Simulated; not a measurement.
Reactions of `[SiH3]C#CS[SiH3]`.

Calculated with an electronic-structure code (gas phase, PBE0-D4/def2-TZVP geometries, no zero-point term in ΔE). CCSD(T)/CBS is the MP2 limit (def2-TZVPP, def2-QZVPP) plus CCSD(T) − MP2 in def2-TZVPP, frozen cores. This one scheme is used for every species. DFT in def2-TZVPP. B3LYP here is the variant with VWN-RPA as its local correlation; programs differ in this. One conformer a species, not always the lowest.

```csv
reaction,CCSD(T)/CBS(def2) (kJ/mol)
`[SiH3]C#CS[SiH3]` + NH₃ → `NC#C[SiH3]` + `[SiH3]S`,?
`[SiH3]C#CS[SiH3]` + `O[SiH3]` → `[SiH3]O[SiH3]` + `C#CS[SiH3]`,-62
`[SiH3]C#CS[SiH3]` + `[NH2][Al]([NH2])[F]` → `[NH2][Al]([F])[NH][SiH3]` + `[SiH3]C#CS`,4
`[SiH3]C#CS[SiH3]` + `CC(=N)O` → `C/C(O)=N\[SiH3]` + `[SiH3]C#CS`,17
```

**Question.** Fill in the missing values. (Estimate.)

**Answer.** The program gave: `[SiH3]C#CS[SiH3]` + NH₃ → `NC#C[SiH3]` + `[SiH3]S`: +22.9 kJ/mol.

Largest T1 diagnostic: 0.013, for `[SiH3]C#CS`.

Wall-clock times of runs on species here: PBE0-D4/def2-TZVP vibrational analysis (9 runs), 7.5 s to 2.6 min each. They ran on 2 to 4 threads of various AMD EPYC and Arm Neoverse processors (where recorded). Some shared hosts; development build.
